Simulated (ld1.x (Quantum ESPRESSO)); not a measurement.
Building the TM potential for astatine (At) (LDA (PZ), fully relativistic).

ld1.x (Quantum ESPRESSO) 7.5 input, shortened:

```
&input
   title='At', zed=85., rel=2, dft='PZ', iswitch=3,
   config='[Xe] 4f14 5d10 5f-2 6s2 6p4.5', rel_dist='average'
 /
 &inputp
   pseudotype=2, tm=.true., lloc=3,
   nlcc=.true.
 /
4
6S  1  0   2.00   0.00  1.85  1.85  0.0
6P  2  1   4.50   0.00  1.55  1.55  0.0
5D  3  2  10.00   0.00  1.90  1.90  0.0
5F  4  3  -2.00   0.50  1.50  1.50  0.0
 &test
   configts(1)='5d10 6s2 6p4.5'
 /
```

Open shells are filled in proportion to 2j + 1 (rel_dist='average').

All-electron outer shells of the reference configuration (LDA (PZ), scalar-relativistic, ld1.x):

```csv
shell,level (eV),outermost node (bohr),outermost maximum (bohr)
5s,-191.08,0.43,0.74
5p,-121.25,0.46,0.81
5d,-44.07,0.49,0.97
6s,-23.79,0.93,1.70
6p,-10.66,1.07,2.13
```

Results:

```
Cutoffs needed           : 120 Ry and 180 Ry (the cutoffs (Ry, on a coarse ladder) from which the occupation-weighted sum of valence levels, in a spherical-Bessel basis at the reference potential, stays within 10 and 1 mRy of its value at 400 Ry)
Ghost test               : ghost states, extra bound levels that the all-electron valence spectrum of the same l lacks: s at -190.3 eV, p3/2 at -49.7 eV, p1/2 at -45.0 eV; a true bound ghost makes a file unfit for plane-wave use (spherical-Bessel basis up to 400 Ry, 20 bohr box)
Largest excitation error : -298 meV (all-electron minus pseudo) for 5d9 6s2 6p5, out of 7 test configurations
```

Generation and tests took about 2.5 s on one core of a shared server CPU.
